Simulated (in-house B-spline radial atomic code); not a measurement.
A radial electron density 4πr²n(r) was computed for an atom or ion in its tabulated ground configuration with an all-electron radial atomic-structure program (B-spline basis); method: Dirac-Kohn-Sham PBEsol, spherical fractional occupations. Columns: r (bohr), 4πr²n(r) (electrons per bohr), bar.

```
0.000375    3.307 #
0.000471    4.701 #
0.000591     6.63 ##
0.000741    9.278 ###
 0.00093     12.9 ####
 0.00117    17.85 #####
 0.00147    24.37 #######
 0.00184    32.68 #########
 0.00231    43.28 ############
  0.0029    56.15 ################
 0.00363    70.84 ####################
 0.00456    86.94 ########################
 0.00572    102.6 #############################
 0.00718    115.6 ################################
 0.00901    123.3 ##################################
  0.0113    124.2 ###################################
  0.0142    118.8 #################################
  0.0178    111.9 ###############################
  0.0224    110.8 ###############################
  0.0281    121.7 ##################################
  0.0352    141.6 ########################################
  0.0442    157.4 ############################################
  0.0555    154.1 ###########################################
  0.0696    135.5 ######################################
  0.0874    126.4 ###################################
    0.11    140.6 #######################################
   0.138    150.1 ##########################################
   0.173    124.9 ###################################
   0.217    91.29 ##########################
   0.272    91.43 ##########################
   0.341    102.7 #############################
   0.428     83.3 #######################
   0.538    49.09 ##############
   0.675    32.03 #########
   0.847    26.86 ########
    1.06    19.87 ######
    1.33    11.75 ###
    1.67    6.625 ##
     2.1    4.087 #
    2.64      2.5 #
    3.31    1.311 
    4.15    0.537 
    5.21   0.1613 
    6.54  0.03421 
     8.2 0.004711 
    10.3 0.0003647
```

(1) Which atom or ion is it?
A. Po+
B. Fr+
C. At
D. Po

## Answers

(1) D. The area under the curve, ∫4πr²n dr = ∫r·4πr²n d(ln r) on this logarithmic grid, is 84 electrons, which only this option has. The configuration is [Xe] 4f14 5d10 6s2 6p4.

Cost: the run behind this took 3.1 s of wall time on one thread (processor not recorded).
